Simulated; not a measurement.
All-electron atom: Sb39+ in [Ne] 3s2 (the NIST ground configuration).

Calculated with a radial shooting solver on a logarithmic mesh with Libxc functionals: Dirac Kohn-Sham, LDA (Slater exchange, Perdew-Wang correlation), spin-unpolarised, spherical densities, finite nucleus; Fermi nuclear charge, rms radius 4.6802 fm.

Energy parts (eV):
part                       energy
total                 -139496.477
kinetic                148706.288
electron-nucleus      -302364.918
Hartree                 16535.919
exchange-correlation    -2373.766

Orbitals (lengths in bohr, moments of r in powers of bohr):
orbital  occ.  eigenvalue (eV)     <r^2>
1s1/2       2        -32705.97  0.001094
2s1/2       2        -6919.254   0.01705
2p1/2       2        -6659.681   0.01257
2p3/2       4        -6398.737   0.01376
3s1/2       2        -2788.255   0.09589

The highest occupied level is 3s1/2 at -2788.3 eV. The density falls to 0.001 e/bohr^3 at r = 0.76 bohr. The electron density at the nucleus is 2.094e+05 e/bohr^3.

Time and hardware: the calculation behind this took 0.06 s (wall time) on one thread (processor not recorded).
